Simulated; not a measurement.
Input:

Input:
```yaml
crystal:
  periodic: [false, false, false]
  atoms:
    - {symbol: Al, position_ang: [0.00000000, 0.00000000, 0.00000000]}
    - {symbol: Br, position_ang: [0.00000000, 0.00000000, 2.15640074]}
    - {symbol: Br, position_ang: [-0.00000000, -0.00000000, -2.15640074]}
basis:
  gaussian:
    orbitals: def2-SVPD
total_charge: 1
magnetization: {spin_polarized: false}
correlation: {method: ccsd_t, electrons: outside_noble_gas}
```

**Question.** Which total energy does the run end on?

**Answer.** -5386.21742 Eh (CCSD(T)/def2-SVPD). The basis has 106 functions.

It need not be the lowest isomer of its formula.
